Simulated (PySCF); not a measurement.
Gas-phase reaction: 2 Si(OH)₄ + C₂H₄ → 2 Si(OH)₃OCH₃

Method: PySCF energies (xtb for GFN2) plus ideal-gas RRHO corrections (1 bar). † marks an energy on the PBE0/def2-TZVP geometry and frequencies; other levels use their own. 6-31G* has spherical d functions here. All species are closed-shell singlets. No R ln 2 is added for the mirror-image form of Si(OH)₃OCH₃. Si(OH)₃OCH₃: computed as isolated molecules; such fragments, hydroxides, amides, oligomers or adducts are transient or little studied in the gas. The harmonic model lacks anharmonicity and excited electronic states, which grow with temperature; levels with a mode under 35 cm⁻¹ are left out. Internal rotation in Si(OH)₄, Si(OH)₃OCH₃ is treated as a harmonic vibration of one conformer, which makes the entropy rough.

ΔH° and ΔS° at 298 K: GFN2-xTB -85 kJ, -125 J/K; HF/6-31G* -25 kJ, -122 J/K; HF/def2-TZVP† 18 kJ, -121 J/K; PBE/def2-SVP -22 kJ, -121 J/K; PBE0/def2-SVP† -24 kJ, -121 J/K.

**Question.** With the heat capacities included, give log10 K (1 bar) at 500, 800, 1000, 1400, 2000 K from GFN2-xTB, HF/6-31G*, HF/def2-TZVP†, PBE/def2-SVP, PBE0/def2-SVP†.

**Answer.** 
| T (K) | GFN2-xTB | HF/6-31G* | HF/def2-TZVP† | PBE/def2-SVP | PBE0/def2-SVP† |
|---|---|---|---|---|---|
| 500 | 2.3 | -3.8 | -8.2 | -4.1 | -3.8 |
| 800 | -1.1 | -4.8 | -7.6 | -4.9 | -4.8 |
| 1000 | -2.1 | -5.1 | -7.3 | -5.2 | -5.1 |
| 1400 | -3.3 | -5.5 | -7.0 | -5.5 | -5.4 |
| 2000 | -4.2 | -5.7 | -6.7 | -5.6 | -5.6 |
